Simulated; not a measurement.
`BOC(C)[SiH3]` + `[Cl][Al]([Cl])[SeH]` → `C[Se][Al]([Cl])[Cl]` + `BOC[SiH3]`  (substitution at a C–C bond)

Program: an electronic-structure code. Geometries: PBE0-D4/def2-TZVP. ΔE: electronic, gas phase. CCSD(T)/CBS adds triple-zeta CCSD(T) − MP2 to the extrapolated MP2 energy (def2 sets, frozen cores). DFT in def2-TZVPP. For Se outer-core shells are correlated without core-valence functions, which leaves a few kJ/mol of doubt a bond. Scalar relativity is left out up to krypton. Each species was taken in one conformer, which may not be the lowest.

```csv
level,ΔE (eV)
ωB97M-V,0.21
SCS-MP2/def2-QZVPP,0.18
MP2/CBS(def2),0.19
CCSD/CBS(def2),0.21
```

**Question.** What does CCSD(T)/CBS give? (Estimate.)

**Answer.** The calculation gave: +0.20 eV. The listed levels differ from it by 0.01, -0.02, -0.01, 0.01 eV.

Largest T1 diagnostic among the species: 0.014.

CCSD(T)/CBS has its own doubt, a few kJ/mol and more with outer-core shells, so smaller differences from it don't rank the levels.

Wall-clock times of runs on species here: CCSD(T)/def2-TZVPP single point (4 runs), 85 s to 7.7 min each. They ran on 2 to 4 threads of Arm Neoverse V1 or Arm Neoverse V2 (where recorded). Some shared hosts; development build.
